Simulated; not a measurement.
Q: All-electron atom: Bk5+ in [Rn] 5f6. Calculated with a radial shooting solver on a logarithmic mesh with Libxc functionals: Dirac Kohn-Sham, BLYP, spin-unpolarised, spherical densities, finite nucleus; open shells are shared between the two j in proportion to 2j + 1; Fermi nuclear charge, rms radius 5.82 fm (estimated from 0.836 A^(1/3) + 0.57 fm). Some entries of the table are withheld. Estimate them.

orbital     occ.  eigenvalue (eV)  <1/r> (bohr^-1)
1s1/2          2        -131773.7            135.0
2s1/2          2        -25171.85            34.58
2p1/2          2        -24353.09            34.61
2p3/2          4        -19356.06            24.24
3s1/2          2        -6509.498            12.50
3p1/2          2        -6128.318              (1)
3p3/2          4        -4961.039              (2)
3d3/2          4        -4355.855            9.582
3d5/2          6        -4126.474            9.059
4s1/2          2        -1756.330            5.368
4p1/2          2        -1580.216            5.263
4p3/2          4        -1267.723            4.319
4d3/2          4        -987.5556            4.144
4d5/2          6        -931.1874            3.960
4f5/2          6        -562.2100            3.714
4f7/2          8        -546.8671            3.645
5s1/2          2        -448.2819            2.425
5p1/2          2        -376.7506            2.315
5p3/2          4        -297.6191            1.960
5d3/2          4              (3)            1.746
5d5/2          6              (4)            1.675
6s1/2          2        -112.6295            1.054
6p1/2          2         -90.0647           0.9551
6p3/2          4         -75.1331           0.8146
5f5/2    2.57143         -64.9402            1.226
5f7/2    3.42857         -63.1417            1.199

A: 
(1) 3p1/2 <1/r> (bohr^-1): 12.43
(2) 3p3/2 <1/r> (bohr^-1): 9.677
(3) 5d3/2 eigenvalue (eV): -192.1223
(4) 5d5/2 eigenvalue (eV): -180.1918

Timing: the calculation behind this took 0.22 s of wall time on one thread (processor not recorded).
